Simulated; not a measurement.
Reactions of CH5NZn (`N[CH2][ZnH]`).

Gas-phase electronic energies from the program, PBE0-D4/def2-TZVP geometries. CCSD(T)/CBS adds triple-zeta CCSD(T) − MP2 to the extrapolated MP2 energy (def2 sets, frozen cores). This one scheme is used for every species. Double bonds are as drawn, so ΔE can hold a change between cis and trans. Functionals use def2-TZVPP. Elements past krypton have def2 core potentials. For Sb, Sn outer-core shells are correlated without core-valence functions, which leaves a few kJ/mol of doubt a bond. Scalar relativity is left out up to krypton. One conformer a species, not always the lowest.

```tsv
reaction	CCSD/CBS(def2) (kJ/mol)	PBE-D4 (kJ/mol)	ωB97X-V (kJ/mol)	CCSD(T)/CBS(def2) (kJ/mol)
`N[CH2][ZnH]` + `CNC` → `C[N](C)[ZnH]` + CH₃NH₂	-47	-45	-46	-48
`N[CH2][ZnH]` + `[CH3][SbH2]` → `[CH3][SbH][CH2]N` + `[ZnH2]`	-8	-12	-7	-10
`N[CH2][ZnH]` + `C/C(F)=C/N` → `C/C(F)=[CH]\[ZnH]` + `NCN`	-37	-28	-36	-37
`N[CH2][ZnH]` + `Cl[CH2][SnH3]` → `Cl[CH2][ZnH]` + `N[CH2][SnH3]`	-14	-13	-14	-14
`N[CH2][ZnH]` + `NBOCN` → `NC[O][ZnH]` + `NBCN`	34	33	34	33
`N[CH2][ZnH]` + `C[SiH](F)[SiH2]S` → `C[SiH](F)[ZnH]` + `NC[SiH2]S`	-40	-35	-40	-38
`N[CH2][ZnH]` + `BCCBO` → `BC[CH2][ZnH]` + `NCBO`	-23	-30	-26	-26
`N[CH2][ZnH]` + `BSC=O` → `B[S][Zn][CH2]N` + `C=O`	-101	-80	-87	-98
`N[CH2][ZnH]` + H₂O → `O[CH2][ZnH]` + NH₃	24	16	18	24
`N[CH2][ZnH]` + `C=C=CCO` → `C=C=[CH][ZnH]` + `NCCO`	-54	-48	-54	-53
```

Largest T1 diagnostic: 0.018, for `BSC=O`.

Wall times of runs on species here (3 to 13 atoms): PBE-D4/def2-TZVPP single point (31 runs), 0.25 to 7.5 s each on 2 to 4 threads, plus one NVIDIA H100 GPU for one of the runs; PBE0-D4/def2-TZVP vibrational analysis (21 runs), 0.8 s to 4.9 min each on 2 to 4 threads, plus one NVIDIA H100 GPU for one of the runs. They ran on various AMD EPYC, Arm Neoverse and Intel Xeon processors (where recorded). Some hosts and some GPUs were shared with other jobs. The program was a development build.
